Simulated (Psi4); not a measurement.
The Psi4 input:
```
memory 2 GB

molecule {
0 2
  H    -0.02216819    0.02578181    2.07218703
  N    -0.01100368    0.03722541    1.06501021
  C     0.01577759    1.15962534    0.28207507
  C    -0.02026850   -1.06664492    0.26860244
  C     0.02280243    0.72853871   -1.00533804
  C     0.00054728   -0.66735377   -1.04553609
  H     0.02721740    2.14433730    0.70122733
  H    -0.04086179   -2.05616890    0.68202308
  H    -0.00031443   -1.29952021   -1.90932923
}

set basis 6-311g**
set reference uhf

energy('mp2')
print_variables()
```

Question: What does this run give for the nuclear repulsion energy, number of basis functions, SCF-reference <S^2>, total energy, MP2 correlation energy?

Answer: 
```json
{
  "nuclear_repulsion_energy": "153.6941 Eh",
  "number_of_basis_functions": "114",
  "SCF-reference <S^2>": "0.943",
  "total_energy": "-208.9812 Eh",
  "MP2 correlation energy": "-0.7785 Eh"
}
```

These values belong to the state on which the SCF converged, which isn't shown to be the lowest.
